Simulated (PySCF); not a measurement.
Reading a saddle point

A first-order saddle point of CH7FOSi, singlet, PBE0-D4/def2-TZVP, with one imaginary mode of 1040i cm⁻¹:

```xyz
11
angstrom
Si 0.6956 0.1615 0.8343
H 1.9591 -0.9784 0.7859
O -0.8775 -0.0742 0.5068
C -1.5478 0.1296 -0.7197
H 1.3050 1.4874 0.6117
H 0.6717 -0.1146 2.2938
H 1.8175 -0.8401 -0.1696
F 1.1840 -0.3197 -1.0326
H -1.1797 -0.5548 -1.4854
H -2.6095 -0.0523 -0.5481
H -1.4184 1.1556 -1.0771
```

PySCF 2.14 with density fitting (its default auxiliary sets; JK sets also for MP2 and CCSD(T)); basis: def2-TZVPP and def2-QZVPP; cores frozen in the correlated methods. Extrapolation: Hartree–Fock as exp(−7.88 √X), correlation as X^−2.97.

**Question.** Which contacts change along the imaginary mode, and what lies on either side? (A judgement: the text doesn't fix the answer.)

**Answer.** Computed: The step is CH₆OSi ([CH3][O][SiH3]) + HF → CH₅FOSi ([CH3][O][SiH2][F]) + H₂, with the molecules in contact on both sides. Shortening one way: Si1–F8, H2–H7; lengthening the same way: Si1–H2, H7–F8.
| pair | one side (Å) | saddle (Å) | other side (Å) |
| --- | --- | --- | --- |
| Si1–F8 | 3.54 | 1.99 | 1.60 |
| H2–H7 | 1.68 | 0.98 | 0.75 |
| Si1–H2 | 1.50 | 1.70 | 4.18 |
| H7–F8 | 0.93 | 1.19 | 2.68 |

**Question.** Which side is lower, and how far does the saddle lie above each? (Judge from chemistry; the value comes from the calculation.)

**Answer.** By the calculation: The side with Si1–F8, H2–H7 short is lower by 127.5 kJ/mol; the saddle lies 255.1 kJ/mol above it and 127.7 kJ/mol above the other (CCSD(T) at an estimated basis limit (MP2 extrapolated from triple and quadruple zeta, plus CCSD(T) − MP2 in triple zeta); electronic energies).

T1 diagnostic: at most 0.013.

Labels in which every atom is bracketed show which atoms are joined, not bond orders.

For scale, one of the runs: CCSD(T)/def2-TZVPP, 233 basis functions, launched by `OMP_NUM_THREADS=4 python run.py`. Hardware: 4 CPU threads of an Arm Neoverse V2, shared host. Wall time 15 min; peak host memory 4.5 GiB.
